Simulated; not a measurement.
The numbers below are computed, except where a source is named.
All-electron atom: neutral einsteinium in [Hg] 5f11 6p5.5 7s2 7p0.5 (fractional occupations, a model configuration). Code: a radial shooting solver on a logarithmic mesh with Libxc functionals. Model: scalar-relativistic Kohn-Sham, PBE, spin-polarised, spherical densities, finite nucleus; open shells are filled with parallel spins first (spin-orbit coupling, left out, can overturn this in heavy ions); Fermi nuclear charge, rms radius 5.85 fm (estimated from 0.836 A^(1/3) + 0.57 fm).

X-ray form factor f0, the Fourier transform of the density (f0(0) = 99):

sin(theta)/lambda (1/angstrom)  f0 (electrons)
0.05                                    97.308
0.1                                     93.527
0.15                                    89.059
0.2                                     84.363
0.25                                    79.622
0.3                                     75.004
0.4                                     66.655
0.5                                     59.736
0.6                                     54.048
0.8                                     45.244
1                                       38.713
1.25                                    32.476
1.5                                     27.448
2                                       19.888

The calculation behind this needed 0.44 s on one thread (processor not recorded).
